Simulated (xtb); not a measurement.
xtb input (GFN2-xTB):

```bash
xtb mol.xyz --gfn 2 --ohess tight --chrg 0 --uhf 1
```
mol.xyz:
```
9

C      1.76201665    -0.50481274    -0.61597198
O      0.44561424    -0.85196852    -0.31190656
B     -0.45606545     0.07545233     0.10249928
O     -0.01009767     1.37021660     0.28569531
O     -1.72177333    -0.40823231     0.35843624
H      2.40339576    -1.36372223    -0.88541945
H      2.16757762     0.45194912    -0.43534448
H     -0.68300236     1.99194541     0.61485928
H     -2.36375926     0.27209734     0.67609836
```

Output:

```
           -------------------------------------------------
          |                Calculation Setup                |
           -------------------------------------------------

           -------------------------------------------------
          |                 G F N 2 - x T B                 |
           -------------------------------------------------

        Reference                      10.1021/acs.jctc.8b01176
      * Hamiltonian:
        H0-scaling (s, p, d)           1.850000    2.230000    2.230000
        zeta-weighting                 0.500000
      * Dispersion:
        s8                             2.700000
        a1                             0.520000
        a2                             5.000000
        s9                             5.000000
      * Repulsion:
        kExp                           1.500000    1.000000
        rExp                           1.000000
      * Coulomb:
        alpha                          2.000000
        third order                    shell-resolved
        anisotropic                    true
        a3                             3.000000
        a5                             4.000000
        cn-shift                       1.200000
        cn-exp                         4.000000
        max-rad                        5.000000

          ...................................................
          :                      SETUP                      :
          :.................................................:
          :  # basis functions                  24          :
          :  # atomic orbitals                  24          :
          :  # shells                           14          :
          :  # electrons                        29          :
          :  max. iterations                   250          :
          :  Hamiltonian                  GFN2-xTB          :
          :  restarted?                      false          :
          :  GBSA solvation                  false          :
          :  PC potential                    false          :
          :  electronic temp.          300.0000000     K    :
          :  accuracy                    1.0000000          :
          :  -> integral cutoff          0.2500000E+02      :
          :  -> integral neglect         0.1000000E-07      :
          :  -> SCF convergence          0.1000000E-05 Eh   :
          :  -> wf. convergence          0.1000000E-03 e    :
          :  Broyden damping             0.4000000          :
          :  net charge                          0          :
          :  unpaired electrons                  1          :
          ...................................................

 iter      E             dE          RMSdq      gap      omega  full diag
   1    -17.6008189 -0.176008E+02  0.761E+00    6.46       0.0  T
   2    -17.7388152 -0.137996E+00  0.455E+00    4.13       1.0  T
   3    -17.7424019 -0.358668E-02  0.181E+00    5.31       1.0  T
   4    -17.7492738 -0.687197E-02  0.551E-01    4.54       1.0  T
   5    -17.7517906 -0.251682E-02  0.250E-01    4.80       1.0  T
   6    -17.7518058 -0.151068E-04  0.579E-02    4.78       1.0  T
[...]
     3   5 B        5   8 O                                       1.3631447
     1   6 C        6   1 H                                       1.0707078
     1   6 C        7   1 H                                       1.0721458
Molecule has the following symmetry elements: (sigma)
It seems to be the Cs point group
     4   8 O        8   1 H                                       0.9552858 (min)
     5   8 O        9   1 H                                       0.9557642

 * 4 distinct bonds (by element types)

   Z      Z             #   av. dist./Å        max./Å        min./Å
   1 H    6 C           2     1.0714268     1.0721458     1.0707078
   1 H    8 O           2     0.9555250     0.9557642     0.9552858
   5 B    8 O           3     1.3639568     1.3700381     1.3586876
   6 C    8 O           1     1.3438735     1.3438735     1.3438735

           -------------------------------------------------
          |               Frequency Printout                |
           -------------------------------------------------
 projected vibrational frequencies (cm⁻¹)
eigval :       -0.00    -0.00     0.00     0.00     0.00     0.00
eigval :      134.68   182.91   206.78   295.78   386.95   389.27
eigval :      465.44   481.71   560.12   786.41   908.61   925.47
eigval :     1087.64  1190.54  1256.82  1351.02  1367.96  3124.51
eigval :     3182.05  3651.69  3659.96
 reduced masses (amu)
   1: 13.14   2: 13.49   3: 13.64   4: 13.85   5: 12.49   6: 13.94   7:  9.27   8:  3.40
   9: 11.22  10:  5.27  11:  1.78  12: 12.35  13:  3.22  14: 13.05  15: 11.66  16: 13.56
  17:  2.57  18:  7.16  19:  4.78  20: 10.22  21: 12.04  22:  3.00  23: 12.16  24:  1.37
  25:  2.19  26:  1.88  27:  1.87
 IR intensities (km·mol⁻¹)
   1:  0.26   2:  1.52   3:  1.74   4:  2.48   5:  1.69   6:  0.27   7:  1.10   8: 57.72
   9:  5.92  10:  3.15  11:  3.61  12: 18.34  13:254.69  14:  1.74  15:177.78  16:  0.54
  17:288.46  18:105.82  19:  1.59  20:173.34  21:518.04  22: 46.71  23:337.55  24: 11.99
  25: 20.96  26:  7.15  27: 25.57
 Raman intensities (Ä⁴*amu⁻¹)
   1:  0.00   2:  0.00   3:  0.00   4:  0.00   5:  0.00   6:  0.00   7:  0.00   8:  0.00
   9:  0.00  10:  0.00  11:  0.00  12:  0.00  13:  0.00  14:  0.00  15:  0.00  16:  0.00
  17:  0.00  18:  0.00  19:  0.00  20:  0.00  21:  0.00  22:  0.00  23:  0.00  24:  0.00
  25:  0.00  26:  0.00  27:  0.00
 output can be read by thermo (or use thermo option).
 writing <g98.out> molden fake output.
 recommended (thermochemical) frequency scaling factor: 1.0
           -------------------------------------------------
          |             Thermodynamic Functions             |
           -------------------------------------------------

cs  symmetry found (for desy threshold:  0.10E+00) used in thermo

          ...................................................
          :                      SETUP                      :
          :.................................................:
          :  # frequencies                          21      :
          :  # imaginary freq.                       0      :
          :  linear?                             false      :
          :  only rotor calc.                    false      :
          :  symmetry                               cs      :
          :  rotational number                       1      :
          :  scaling factor                  1.0000000      :
          :  rotor cutoff                   50.0000000 cm⁻¹ :
          :  imag. cutoff                  -20.0000000 cm⁻¹ :
          :.................................................:

    mode    ω/cm⁻¹     T·S(HO)/kcal·mol⁻¹    T·S(FR)/kcal·mol⁻¹   T·S(vib)
   ------------------------------------------------------------------------
       1    134.68    -0.85810 ( 98.14%)    -0.76268 (  1.86%)    -0.85632
       2    182.91    -0.68530 ( 99.44%)    -0.67210 (  0.56%)    -0.68523
       3    206.78    -0.61774 ( 99.66%)    -0.63578 (  0.34%)    -0.61780
       4    295.78    -0.42954 ( 99.92%)    -0.52981 (  0.08%)    -0.42962
   ------------------------------------------------------------------------

   temp. (K)  partition function   enthalpy   heat capacity  entropy
                                   cal/mol     cal/K/mol   cal/K/mol   J/K/mol
 298.15  VIB   14.7                 2388.775     16.538     13.342
         ROT  0.784E+05              888.752      2.981     25.377
Note: The following floating-point exceptions are signalling: IEEE_UNDERFLOW_FLAG IEEE_DENORMAL
normal termination of xtb
         INT  0.115E+07             3277.527     19.519     38.719
         TR   0.627E+27             1481.254      4.968     38.837
         TOT                        4758.7810    24.4869    77.5557   324.4932

       T/K    H(0)-H(T)+PV         H(T)/Eh          T*S/Eh         G(T)/Eh
   ------------------------------------------------------------------------
    298.15    0.758360E-02    0.658963E-01    0.368492E-01    0.290471E-01
   ------------------------------------------------------------------------

         :::::::::::::::::::::::::::::::::::::::::::::::::::::
         ::                  THERMODYNAMIC                  ::
         :::::::::::::::::::::::::::::::::::::::::::::::::::::
         :: total free energy         -17.619469286200 Eh   ::
         ::.................................................::
         :: total energy              -17.648516341731 Eh   ::
         :: zero point energy           0.058312683616 Eh   ::
         :: G(RRHO) w/o ZPVE           -0.029265628085 Eh   ::
         :: G(RRHO) contrib.            0.029047055531 Eh   ::
         :::::::::::::::::::::::::::::::::::::::::::::::::::::

optimized geometry written to: xtbopt.xyz

           -------------------------------------------------
          | TOTAL ENERGY              -17.648516341731 Eh   |
          | TOTAL ENTHALPY            -17.582620057869 Eh   |
          | TOTAL FREE ENERGY         -17.619469286200 Eh   |
          | GRADIENT NORM               0.000298499284 Eh/α |
          | HOMO-LUMO GAP               4.705502781224 eV   |
           -------------------------------------------------

------------------------------------------------------------------------
------------------------------------------------------------------------
 total:
 SCF:
 ANC optimizer:
 analytical hessian:
```
